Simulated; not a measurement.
GaMe2F (C2H6FGa), relaxed as a singlet with RKS B3LYP-D4/def2-SVP, starting from the GFN2-xTB geometry. Force threshold 0.02 eV/Å.

Start:

```xyz
10

Ga    0.020   -0.025    0.435
C    -1.557   -1.135   -0.240
H    -1.214   -1.983   -0.835
H    -2.231   -0.536   -0.854
H    -2.094   -1.505    0.635
C     1.536    1.161   -0.252
H     1.143    2.076   -0.697
H     2.138    0.645   -0.999
H     2.162    1.421    0.603
F     0.097   -0.119    2.204
```

(1) Estimate the energy that the relaxation releases and the steps that it takes.

(2) Does the start keep its bonding and symmetry?

(3) Predict the relaxed structure.

Answers

(1) 10.0 kJ/mol, in 5 steps; 9.5 s on 4 threads of Arm Neoverse V1 on a shared host. No frequencies were taken in this run, so the end may be a saddle point.

(2) By distances, no bond broke or formed. The bond that changes most is Ga1–C6, from 2.04 to 1.97 Å (atoms count from 1). Point group C2 at the start, C2 at the end, both within 0.05 Å.

(3) 
Cartesian coordinates in Å:
```
Ga 0.023 -0.028 0.533
C -1.463 -1.066 -0.234
H -1.072 -1.906 -0.831
H -2.078 -0.441 -0.901
H -2.095 -1.468 0.570
C 1.443 1.090 -0.245
H 1.008 2.001 -0.687
H 1.977 0.555 -1.046
H 2.160 1.384 0.535
F 0.098 -0.121 2.306
```
Bond lengths: 2 × C–Ga 1.97 Å; 1 × F–Ga 1.78 Å; 6 × C–H 1.10 Å.
